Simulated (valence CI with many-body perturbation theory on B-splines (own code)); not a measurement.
## Th LIX: calculated level list

Computed by valence CI with perturbative core correlation (CI+MBPT): four valence electrons over a frozen Dirac-Fock core [Ar] 3d10, a basis of 11 s, 11 p, 10 d, 8 f, 5 g, 2 h functions for each j, with the one-electron correlation potential Σ1 (screened to all orders), the two-electron term Σ2, the three-electron term Σ3, Breit, model QED; selected single and double excitations, second order for the rest, scaled by the run's own slope (own B-spline code, finite nucleus).

No measured spectrum was set against this ion. As an estimate, large intervals hold to a few tenths of a per cent, small ones and those within an open d or f shell to about a per cent. Among the levels kept, up to 430 cm⁻¹ of a level comes from second order outside the variational space, and about a tenth of that is noise between levels of different J, which matters for small intervals.

Levels 91 to 135 of 182, with energies above the lowest level, (4s^2 4p1/2^2) J=0. "Leading %" is the weight of the configuration and term that name the level; weights of strongly mixed levels are sums over their largest components and can fall short. In the jj column 3d3/2^4 stands for four electrons in 3d with j = 3/2.

```csv
No.,Configuration,Term,J,E (eV),Leading %,g,Second component,Leading jj
91,4s4p4d²,⁵G°,3,1110.0,28,0.989,21 % 4s4p4d² ³F°,4s 4p1/2 4d3/2^2 (95 %)
92,4p³4d,³F°,4,1110.1,47,1.241,22 % 4p³4d ⁵D°,4p1/2^2 4p3/2 4d5/2 (93 %)
93,4s²4d²,³F,4,1112.0,50,1.150,28 % 4s²4d² ¹G,4s^2 4d5/2^2 (76 %)
94,4s²4d²,¹D,2,1112.7,44,1.168,37 % 4s²4d² ³P,4s^2 4d5/2^2 (87 %)
95,4p³4d,³D°,2,1116.1,33,1.229,20 % 4p³4d ³P°,4p1/2^2 4p3/2 4d5/2 (91 %)
96,4s4p4d²,⁵D°,0,1122.4,49,,43 % 4s4p4d² ³P°,4s 4p1/2 4d3/2^2 (92 %)
97,4s²4d²,¹S,0,1122.4,64,,31 % 4s²4d² ³P,4s^2 4d5/2^2 (95 %)
98,4p⁴,³P,1,1128.3,93,1.459,,4p1/2 4p3/2^3 (93 %)
99,4p³4d,³D°,3,1128.3,39,1.191,16 % 4p³4d ¹F°,4p1/2^2 4p3/2 4d5/2 (88 %)
100,4p⁴,¹D,2,1129.1,60,1.144,28 % 4p⁴ ³P,4p1/2 4p3/2^3 (88 %)
101,4s4p4d²,³D°,1,1129.7,28,0.869,22 % 4s4p4d² ⁵F°,4s 4p1/2 4d3/2^2 (94 %)
102,4s4p4d²,³D°,1,1130.6,24,1.033,17 % 4s4p4d² ⁵F°,4s 4p1/2 4d3/2^2 (93 %)
103,4p³4d,³D°,1,1133.8,31,1.032,24 % 4p³4d ³P°,4p1/2^2 4p3/2 4d5/2 (87 %)
104,4s4p4d²,³D°,2,1134.5,28,1.147,21 % 4s4p4d² ⁵F°,4s 4p1/2 4d3/2^2 (92 %)
105,4s4p4d²,⁵G°,3,1158.6,28,1.107,16 % 4s4p4d² ⁵F°,4s 4p1/2 4d3/2 4d5/2 (84 %)
106,4s4p4d²,⁵G°,4,1160.6,28,1.081,20 % 4s4p4d² ³G°,4s 4p1/2 4d3/2 4d5/2 (82 %)
107,4s4p4d²,⁵D°,2,1161.5,26,1.211,11 % 4s4p4d² ⁵P°,4s 4p1/2 4d3/2 4d5/2 (89 %)
108,4s4p4d²,⁵P°,1,1164.0,38,1.818,34 % 4s4p4d² ⁵D°,4s 4p1/2 4d3/2 4d5/2 (97 %)
109,4s4p4d²,³H°,5,1169.6,24,1.108,17 % 4s4p4d² ³G°,4s 4p1/2 4d3/2 4d5/2 (77 %)
110,4s4p4d²,³H°,4,1173.3,36,0.965,11 % 4s4p4d² ³G°,4s 4p1/2 4d3/2 4d5/2 (84 %)
111,4s4p4d²,³G°,3,1176.4,39,1.010,12 % 4s4p4d² ³F°,4s 4p1/2 4d3/2 4d5/2 (86 %)
112,4s4p²4d,³D,2,1176.5,25,1.390,24 % 4s4p²4d ⁵P,4s 4p3/2^2 4d3/2 (94 %)
113,4s4p²4d,⁵P,1,1177.5,39,1.775,20 % 4s4p²4d ³P,4s 4p3/2^2 4d3/2 (98 %)
114,4s4p²4f,⁵G°,2,1177.8,15,0.986,10 % 4s4p4d² ⁵D°,4s 4p1/2 4d3/2 4d5/2 (57 %)
115,4s4p²4f,⁵G°,3,1180.0,34,1.054,16 % 4s4p²4f ³D°,4s 4p1/2 4p3/2 4f5/2 (78 %)
116,4s4p²4d,⁵D,3,1180.1,24,1.303,18 % 4s4p²4d ³F,4s 4p3/2^2 4d3/2 (93 %)
117,4s4p²4f,⁵F°,1,1180.9,41,0.591,9 % 4s4p4d² ³D°,4s 4p1/2 4p3/2 4f5/2 (60 %)
118,4s4p²4f,⁵G°,4,1183.0,20,1.190,14 % 4s4p²4f ³F°,4s 4p1/2 4p3/2 4f5/2 (50 %)
119,4s4p²4f,⁵F°,2,1183.3,21,0.942,11 % 4s4p²4f ⁵D°,4s 4p1/2 4p3/2 4f5/2 (56 %)
120,4s4p²4f,⁵F°,1,1184.8,34,0.598,23 % 4s4p4d² ³D°,4s 4p1/2 4d3/2 4d5/2 (52 %)
121,4s4p4d²,⁵D°,3,1185.6,10,1.163,9 % 4s4p²4f ³F°,4s 4p1/2 4d3/2 4d5/2 (64 %)
122,4s4p4d²,³P°,0,1185.9,47,,25 % 4s4p4d² ¹S°,4s 4p1/2 4d3/2 4d5/2 (92 %)
123,4s4p²4d,³F,4,1186.2,44,1.219,21 % 4s4p²4d ⁵F,4s 4p3/2^2 4d3/2 (95 %)
124,4s4p²4f,³G°,4,1187.1,30,1.105,26 % 4s4p²4f ⁵G°,4s 4p1/2 4p3/2 4f5/2 (75 %)
125,4s4p4d²,⁵D°,2,1189.6,15,1.217,10 % 4s4p²4f ³F°,4s 4p1/2 4d3/2 4d5/2 (74 %)
126,4s4p4d²,³G°,3,1193.7,16,1.052,9 % 4s4p4d² ¹F°,4s 4p1/2 4d3/2 4d5/2 (62 %)
127,4s4p²4f,⁵D°,4,1195.2,36,1.240,20 % 4s4p²4f ³G°,4s 4p1/2 4p3/2 4f7/2 (67 %)
128,4s4p²4f,⁵G°,5,1195.8,56,1.239,19 % 4s4p²4f ⁵F°,4s 4p1/2 4p3/2 4f7/2 (78 %)
129,4s4p²4f,³F°,2,1196.3,12,1.280,11 % 4s4p4d² ⁵S°,4s 4p1/2 4d3/2 4d5/2 (60 %)
130,4s4p²4f,⁵D°,3,1198.2,23,1.167,15 % 4s4p²4f ³F°,4s 4p1/2 4p3/2 4f5/2 (60 %)
131,4s4p²4d,³D,1,1198.5,53,0.748,13 % 4s4p²4d ³P,4s 4p3/2^2 4d3/2 (95 %)
132,4s4p²4f,⁵D°,1,1199.4,26,1.066,25 % 4s4p²4f ³D°,4s 4p1/2 4p3/2 4f5/2 (76 %)
133,4s4p²4f,³G°,5,1199.4,39,1.226,33 % 4s4p²4f ⁵F°,4s 4p1/2 4p3/2 4f7/2 (46 %)
134,4s4p²4f,³F°,3,1200.2,22,1.096,14 % 4s4p²4f ⁵F°,4s 4p1/2 4p3/2 4f7/2 (66 %)
135,4s4p²4f,³P°,0,1201.3,59,,39 % 4s4p²4f ⁵D°,4s 4p1/2 4p3/2 4f5/2 (97 %)
```

Where two levels of one J and parity lie close, their mixing, g and order are uncertain.

A run of the calculation behind this took 2.7 min (wall time) on one thread of Arm Neoverse V2. The host was shared with other jobs, which can slow a run.
